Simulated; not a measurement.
Someone proposes this structure and relaxes it. [Ga(Me)(NH2)]+ (intended: SMILES [CH3][Ga+][NH2]), all coordinates scaled by 0.88.

```xyz
8

Ga     0.0579    -0.2309     0.1721
C     -0.2374     1.2056    -0.8858
H     -0.9893     1.6846    -0.5208
H     -0.4257     0.8807    -1.7714
H      0.5630     1.7424    -0.8698
N      0.4699    -1.4616     1.1457
H      0.5188    -2.2895     0.7943
H      0.0428    -1.5313     1.9357
```
Charge +1, spin multiplicity 1.

Method: PBE0/def2-TZVP, restricted.

After 9 energy evaluations the energy has fallen by 54.2 kcal/mol and the intended bonds are there. The end point (Cs): very flat minimum (lowest mode 9i cm⁻¹; its symmetry is not resolved).

Final geometry:
```xyz
8

Ga     0.0474    -0.2275     0.1686
C     -0.2437     1.2879    -0.9415
H     -1.0972     1.8461    -0.5516
H     -0.4606     0.9403    -1.9536
H      0.6517     1.9106    -0.9379
N      0.3112    -1.6226     1.1885
H      0.6682    -2.5033     0.8470
H      0.1231    -1.6316     2.1805
```

Bonds are judged by distance (1.2 times the sum of covalent radii, 1.32 for bridging hydrogen, 1.5 where pieces are held stiffly; atoms across a flat four-ring of two O, N, S or halogen bridges, and doubly bridged s-block atoms, are not joined).
